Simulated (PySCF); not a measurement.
**Mayer bond orders and bond lengths**

Pd(PH3)(CO)3, C3H3O3PPd (singlet state).
Cartesian coordinates in Å at the PBE0-D3(BJ)/def2-SVP level; atoms count from 1:
```xyz
11
C3H3O3PPd angstrom
Pd    -0.0828   -0.0053   -0.6951
P      0.2589   -0.0251    1.7027
H      0.7167    1.1353    2.3846
H      1.1835   -0.9236    2.3018
H     -0.8162   -0.3042    2.5900
C      1.7245    0.0104   -1.4985
O      2.7537    0.0274   -1.9853
C     -1.1064    1.6426   -1.0659
O     -1.7058    2.5831   -1.2953
C     -1.1103   -1.6463   -1.0856
O     -1.7178   -2.5798   -1.3226
```

Bond orders from the PBE0/pcSseg-1 (def2-TZVP on Pd) density (PySCF). Geometry: PBE0-D3(BJ)/def2-SVP; no solvent, vibrations or thermal averaging. Atoms past krypton carry effective core potentials; spin–orbit coupling is left out.

Task: Give the Mayer order of every bond, beside its length.

Result: 
```
   bond  length (Å)  Mayer order
 Pd1–P2       2.422        0.501
 Pd1–C6       1.978        0.806
 Pd1–C8       1.975        0.811
Pd1–C10       1.975        0.810
  P2–H3       1.422        0.943
  P2–H4       1.422        0.943
  P2–H5       1.422        0.943
  C6–O7       1.139        2.297
  C8–O9       1.139        2.297
C10–O11       1.139        2.296
```

Task: Sum the orders of all bonds at each heavy atom with more than one neighbour.

Result: Pd1 2.928, P2 3.330, C6 3.103, C8 3.108, C10 3.106. Orders between atoms that aren't bonded are not in these sums.

The Mayer order sums products of elements of PS (density times overlap matrix) between the two atoms' basis functions, so it depends on the basis set.

Cost: the PBE0/pcSseg-1 Pd:def2-TZVP NMR shielding run behind this (11 atoms in its input) needed 95 s of wall time on one thread of Intel Xeon at 2.5 GHz, with a peak memory of 1.1 GiB. The host was shared with other jobs.
